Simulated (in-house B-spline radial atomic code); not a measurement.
Orbital energies and mean radii along the 56-electron series, configuration [Kr] 4d10 4f10. The effective charge is n√(-2ε), a non-relativistic measure. Computed with a B-spline radial code for spherical atoms: Dirac-Hartree-Fock, average of the configuration, finite nuclei.

```csv
ion,Z,energy of 4d5/2 (Eh),mean radius of 4d5/2 (bohr),energy of 4p3/2 (Eh),mean radius of 4p3/2 (bohr),effective charge of 4d5/2
Pb26+,82,-42.386,0.41401,-51.164,0.40619,36.829
Bi27+,83,-44.845,0.40572,-53.878,0.39874,37.882
Po28+,84,-47.369,0.39776,-56.661,0.39153,38.934
At29+,85,-49.958,0.3901,-59.514,0.38457,39.983
Rn30+,86,-52.612,0.38273,-62.436,0.37783,41.031
Fr31+,87,-55.33,0.37563,-65.427,0.37131,42.078
Ra32+,88,-58.112,0.36879,-68.488,0.36499,43.123
Ac33+,89,-60.959,0.36219,-71.618,0.35887,44.167
Th34+,90,-63.87,0.35582,-74.817,0.35294,45.209
Pa35+,91,-66.846,0.34967,-78.086,0.34719,46.25
U36+,92,-69.886,0.34372,-81.425,0.34161,47.29
Np37+,93,-72.99,0.33798,-84.833,0.33619,48.329
Pu38+,94,-76.158,0.33242,-88.312,0.33093,49.367
Am39+,95,-79.391,0.32704,-91.86,0.32582,50.403
Cm40+,96,-82.688,0.32183,-95.479,0.32085,51.439
Bk41+,97,-86.049,0.31678,-99.168,0.31603,52.474
Cf42+,98,-89.474,0.31188,-102.93,0.31133,53.509
Es43+,99,-92.963,0.30713,-106.76,0.30676,54.542
Fm44+,100,-96.517,0.30253,-110.66,0.30231,55.575
Md45+,101,-100.13,0.29805,-114.63,0.29798,56.607
No46+,102,-103.82,0.29371,-118.68,0.29376,57.638
```

**Question.** How does the screening of 4d5/2 change?

**Answer.** Z less the effective charge goes from 45.17 at Z = 82 to 44.36 at Z = 102; as the effective charge is taken from the energy by the non-relativistic formula, relativistic binding enters this too.

Timing: 21 timed runs behind this took 0.56 to 1.6 s of wall time each (median 0.99 s), on one thread (processor not recorded).
